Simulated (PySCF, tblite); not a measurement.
Isomers of C6H7NO2. Computed values, GFN2-xTB/tblite, gas phase, harmonic and unscaled. This tight-binding method is rough: wavenumbers can miss measured ones by several per cent, in bad cases by 10 to 20. One conformer each.

Electronic energies: PBE0/pcSseg-1 single points on the GFN2-xTB geometries (PySCF, gas phase).

| SMILES | electronic energy, lowest = 0 (kcal/mol) |
| --- | --- |
| C/N=C1/C=C(C(=O)O)C1 | 29.8 |
| COc1cc(O)ccn1 | 0.0 |
| O=CNC1=C[C@H](C=O)C1 | 28.7 |
| CC/C(=C/C#N)C(=O)O | 9.1 |
| O=CN[C@@H]1C=C[C@@H]1C=O | 34.8 |

Q: How do GFN2-xTB zero-point energies change the relative energies?

A: 
| SMILES | ZPE (kcal/mol) | of it from modes above 1550 cm⁻¹ | electronic (kcal/mol) | with ZPE, lowest = 0 (kcal/mol) | lowest mode (cm⁻¹) | rings |
| --- | --- | --- | --- | --- | --- | --- |
| COc1cc(O)ccn1 | 75.9 | 35.7 | 0.0 | 0.0 | 105 | 1 |
| CC/C(=C/C#N)C(=O)O | 74.9 | 39.1 | 9.1 | 8.1 | 30 | 0 |
| O=CNC1=C[C@H](C=O)C1 | 74.8 | 37.7 | 28.7 | 27.7 | 51 | 1 |
| C/N=C1/C=C(C(=O)O)C1 | 74.8 | 38.1 | 29.8 | 28.7 | 54 | 1 |
| O=CN[C@@H]1C=C[C@@H]1C=O | 74.6 | 37.7 | 34.8 | 33.5 | 40 | 1 |

The zero-point energies span 1.3 kcal/mol, from `O=CN[C@@H]1C=C[C@@H]1C=O` to `COc1cc(O)ccn1`. The order is unchanged.

Q: And how do the electronic energies of GFN2-xTB itself compare?

A: `COc1cc(O)ccn1` 0.0; `CC/C(=C/C#N)C(=O)O` 34.5; `O=CNC1=C[C@H](C=O)C1` 43.4; `C/N=C1/C=C(C(=O)O)C1` 39.9; `O=CN[C@@H]1C=C[C@@H]1C=O` 50.3 kcal/mol, lowest = 0. Against the energies above, taken from the same isomer `COc1cc(O)ccn1`, the largest difference is 25.4 kcal/mol.

Q: What do entropy and thermal enthalpy add at 298.15 K and 1 bar (rigid rotor, harmonic oscillator, one conformer each)?

A: 
```csv
SMILES,point group,symmetry number,S (cal/(mol K)),H − H(0) (kcal/mol),ZPE + H − H(0) − TS (kcal/mol)
COc1cc(O)ccn1,Cs,1,88.3,5.75,55.3
CC/C(=C/C#N)C(=O)O,C1,1,98.9,6.73,52.1
O=CNC1=C[C@H](C=O)C1,C1,1,94.3,6.19,52.9
O=CN[C@@H]1C=C[C@@H]1C=O,C1,1,93.3,6.12,52.9
```

Not tabulated: `C/N=C1/C=C(C(=O)O)C1` (point group not settled).

Wall times with 16 atoms in the input, where recorded: PBE0/pcSseg-1 NMR shielding in PySCF (5 runs), 20 s to 2 min each. They ran on one thread of various Arm Neoverse and Intel Xeon processors (where recorded). Each time covers all that its run computed. Some hosts were shared, so the times are rough.
